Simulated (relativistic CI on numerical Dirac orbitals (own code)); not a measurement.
Radial parameters of Bk⁶⁵⁺

Method of calculation: Dirac-Coulomb-Breit CI, orbitals from a KLI potential per configuration, a model potential for QED, unscaled Slater integrals (own radial code, finite nucleus).

Slater integrals F^k, G^k are unscaled and averaged over j, outside the closed core [Ar] 3d10; ζ comes from projecting the Hamiltonian with its Breit term on Σ l·s of the shell.

- 4s2 4p2: F^2(4p,4p) = 361580, ζ(4p) = 2.257e+06 cm⁻¹; <r>(4p) = 0.2762, <r^2>(4p) = 0.08684 (bohr units).
- 4s2 4p 4d: ζ(4p) = 2.2589e+06, F^2(4p,4d) = 358350, G^1(4p,4d) = 437100, G^3(4p,4d) = 281310, ζ(4d) = 268830 cm⁻¹; <r>(4p) = 0.2762, <r^2>(4p) = 0.08688, <r>(4d) = 0.2742, <r^2>(4d) = 0.08619 (bohr units).
- 4s 4p3: F^2(4p,4p) = 361580, G^1(4s,4p) = 472260, ζ(4p) = 2.2558e+06 cm⁻¹; <r>(4s) = 0.2648, <r^2>(4s) = 0.07921, <r>(4p) = 0.2762, <r^2>(4p) = 0.08684 (bohr units).

Averages of the first 10 configurations, taken without configuration mixing, which lowers the lowest level and can move excited configurations by several eV; other configurations of the list can lie among them:

| Configuration | Parity | States | Average energy above the lowest level (eV) |
| --- | --- | --- | --- |
| 4s2 4p2 | even | 15 | 558.7 |
| 4s2 4p 4d | odd | 60 | 994.0 |
| 4s 4p3 | odd | 40 | 1005.4 |
| 4s2 4d2 | even | 45 | 1434.1 |
| 4p4 | even | 15 | 1468.5 |
| 4s2 4p 4f | even | 84 | 1301.6 |
| 4s 4p2 4d | even | 300 | 1433.7 |
| 4s2 4f2 | even | 91 | 2046.7 |
| 4s 4p2 4f | odd | 420 | 1741.5 |
| 4p2 4d2 | even | 675 | 2315.6 |

Cost: the calculation behind this took 1.6 s of wall time on one thread (processor not recorded).
